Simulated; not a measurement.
All-electron atom: neutral meitnerium in [Rn] 5f14 6d7 7s2 (a chosen configuration; the ground configuration is not known).

All-electron calculation, Dirac Kohn-Sham, PBEsol, spin-unpolarised, spherical densities, finite nucleus; open shells fill j = l - 1/2 first; Fermi nuclear charge, rms radius 6.02 fm (estimated from 0.836 A^(1/3) + 0.57 fm). Program: a radial shooting solver on a logarithmic mesh with Libxc functionals.

Energy parts (eV):
| part | energy |
|---|---|
| total | -1195679.59 |
| kinetic | 1656324.97 |
| electron-nucleus | -3265035.05 |
| Hartree | 430854.14 |
| exchange-correlation | -17823.64 |

Orbitals (lengths in bohr, moments of r in powers of bohr; <r^-3> diverges for s and p1/2):
orbital  occ.  eigenvalue (eV)  <r^-3>       <r^4>   <1/r>  small-component weight
1s1/2       2        -177727.1       -   7.442e-08   173.5                1.92e-01
2s1/2       2        -35625.51       -   9.100e-06   46.04                4.70e-02
2p1/2       2        -34674.84       -   4.811e-06   46.51                4.76e-02
2p3/2       4        -25383.79   66660  0.00001329   27.82                3.67e-02
3s1/2       2        -9463.531       -   0.0003264   16.25                1.65e-02
3p1/2       2        -9000.001       -   0.0002647   16.27                1.66e-02
3p3/2       4        -6768.270   17870   0.0005505   11.29                1.33e-02
3d3/2       4        -6037.852    3233   0.0003332   11.20                1.32e-02
3d5/2       6        -5643.137    2204   0.0004026   10.41                1.25e-02
4s1/2       2        -2653.252       -    0.006175   6.932                6.37e-03
4p1/2       2        -2428.322       -    0.005980   6.852                6.29e-03
4p3/2       4        -1799.700    5167     0.01126   5.156                5.04e-03
4d3/2       4        -1447.687   909.6     0.01079   4.989                4.81e-03
4d5/2       6        -1343.179   598.3     0.01261   4.709                4.55e-03
4f5/2       6        -880.2214   161.2     0.01060   4.492                4.20e-03
4f7/2       8        -849.8363   146.8     0.01140   4.387                4.09e-03
5s1/2       2        -663.3489       -     0.09197   3.193                2.37e-03
5p1/2       2        -564.4687       -      0.1015   3.089                2.26e-03
5p3/2       4        -388.5326    1437      0.1921   2.430                1.75e-03
5d3/2       4        -244.1382   225.6      0.2639   2.222                1.52e-03
5d5/2       6        -218.8540   145.0      0.3129   2.106                1.41e-03
6s1/2       2        -110.6166       -       1.779   1.387                6.59e-04
6p1/2       2         -76.7965       -       2.497   1.271                5.66e-04
5f5/2       6         -51.4435   27.11      0.8360   1.700                9.68e-04
5f7/2       8         -46.5289   24.13      0.9350   1.654                9.26e-04
6p3/2       4         -43.3702   251.9       5.889  0.9833                3.76e-04
7s1/2       2          -8.0305       -       109.3  0.4726                8.55e-05
6d3/2       4          -7.0891   20.81       33.97  0.6877                1.84e-04
6d5/2       3          -4.9068   11.85       53.59  0.6260                1.53e-04
7p1/2       0          -2.4385       -       442.1  0.3512                4.44e-05

The highest occupied level is 6d5/2 at -4.907 eV. Summed over all electrons, <r^2> = 81.86 bohr^2, which gives a Langevin (diamagnetic) susceptibility term of -64.8 x 10^-6 cm^3/mol.

The run behind this took 0.28 s of wall time on one thread (processor not recorded).
